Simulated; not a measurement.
Values are calculated unless marked as measured or tabulated.
Correlation energies from several functionals, in hartree. Species: Ba+ [Xe] 6s1; Ca+ [Ar] 4s1; Rn3+ [Hg] 6p3; Re2+ [Xe] 4f14 5d5. Level of theory: non-relativistic Kohn-Sham, r2SCAN, spin-polarised, spherical densities, point nucleus; meta-GGA in the generalised Kohn-Sham scheme (a radial shooting solver on a logarithmic mesh with Libxc functionals). Every spin shell is full or empty, so the densities are truly spherical. Functionals are evaluated on that one density, not self-consistently.

functional	Ba+	Ca+	Rn3+	Re2+
PW92	-5.3192	-1.5359	-8.8248	-7.5897
VWN5	-5.3419	-1.5431	-8.8607	-7.6220
PZ	-5.3199	-1.5330	-8.8316	-7.5891
Wigner	-2.9135	-0.95779	-4.4462	-3.8547
Chachiyo	-5.2519	-1.5096	-8.7307	-7.5017
PBE	-2.9872	-0.75014	-5.1975	-4.4383
PBEsol	-3.3754	-0.87133	-5.8132	-4.9718
LYP	-2.8065	-0.80358	-4.5510	-3.9384
PW91	-3.2266	-0.82222	-5.5791	-4.7673
AM05	-4.9635	-1.3978	-8.3301	-7.1485
revTPSS	-3.0220	-0.76954	-5.2341	-4.4693
SCAN	-2.9840	-0.74182	-5.2198	-4.4740

Timing: 4 timed runs behind this took 0.4 to 0.61 s of wall time each, on one thread (processor not recorded).
